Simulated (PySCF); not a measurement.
How do the members of this family differ from one of them?

PySCF, PBE0/def2-SVPD, density fitting, gas phase; each molecule at its own PBE0-D3(BJ)/def2-SVP geometry, one conformer. Singlet excitations by full TDDFT with frozen cores and triplets by Tamm–Dancoff TDDFT. 

Reference: `[F][Ga]1[CH2]CC[CH2]1`, with HOMO energy -7.19 eV, LUMO energy -0.74 eV, lowest singlet excitation 4.95 eV, lowest triplet excitation 4.63 eV and mean polarisability 70.8 au.

Changes against it:

| molecule | Δ HOMO energy (eV) | Δ LUMO energy (eV) | Δ lowest singlet excitation (eV) | Δ lowest triplet excitation (eV) | Δ mean polarisability (au) |
| --- | --- | --- | --- | --- | --- |
| [SiH3][NH][Ga]1[CH2]CC[CH2]1 | +0.31 | +0.45 | +0.21 | +0.21 | +39.0 |
| c1cc[n]([Ga]2[CH2]CC[CH2]2)c1 | +1.16 | -0.11 | -0.75 | -0.97 | +55.3 |
| C[NH][Ga]1[CH2]CC[CH2]1 | +0.57 | +0.74 | +0.36 | +0.06 | +25.3 |
| c1cs[c]([Ga]2[CH2]CC[CH2]2)c1 | +0.34 | -0.57 | -0.65 | -1.09 | +68.1 |
| [Cl][Ga]1[CH2]CC[CH2]1 | +0.04 | -0.23 | -0.24 | -0.22 | +16.7 |

Rows whose labels were lost:

```tsv
row	Δ HOMO energy (eV)	Δ LUMO energy (eV)	Δ lowest singlet excitation (eV)	Δ lowest triplet excitation (eV)	Δ mean polarisability (au)
P	+0.11	-0.16	-0.18	-0.17	+54.2
Q	+0.40	-0.43	-0.60	-1.07	+53.3
R	+0.37	+0.30	0.00	+0.02	+36.6
```

Which row belongs to which of `[SiH3][S][Ga]1[CH2]CC[CH2]1`, `[GeH3][O][Ga]1[CH2]CC[CH2]1` and `c1co[c]([Ga]2[CH2]CC[CH2]2)c1`?

P = `[SiH3][S][Ga]1[CH2]CC[CH2]1`, Q = `c1co[c]([Ga]2[CH2]CC[CH2]2)c1` and R = `[GeH3][O][Ga]1[CH2]CC[CH2]1`. P and Q are told apart most clearly by the lowest triplet excitation (-0.17 against -1.07 eV); P and R are told apart most clearly by the mean polarisability (+54.2 against +36.6 au); Q and R are told apart most clearly by the mean polarisability (+53.3 against +36.6 au); Q lies nearest to the labelled row of `c1cs[c]([Ga]2[CH2]CC[CH2]2)c1`; R comes close to the labelled row of `[SiH3][NH][Ga]1[CH2]CC[CH2]1` in every column.

Fit a straight line for the change of the lowest triplet excitation against that of the lowest singlet excitation over the labelled rows, and test it on P, Q and R.

Over the 5 labelled rows the slope is 1.14 eV/eV, the intercept -0.16 eV, r = 0.95 and the standard error 0.21 eV. P: predicted -0.36, computed -0.17 eV; Q: predicted -0.84, computed -1.07 eV; R: predicted -0.16, computed +0.02 eV. The mean miss is 0.2 eV, against 0.44 eV for guessing the labelled rows' mean: the line carries over to these rows.

Cost: 9 timed runs behind this (TDDFT PBE0/def2-SVPD; inputs of 14 to 22 atoms) needed 50 s to 18 min of wall time each (median 4.1 min), on one thread of various Arm Neoverse processors. The hosts were shared, so the times are rough.
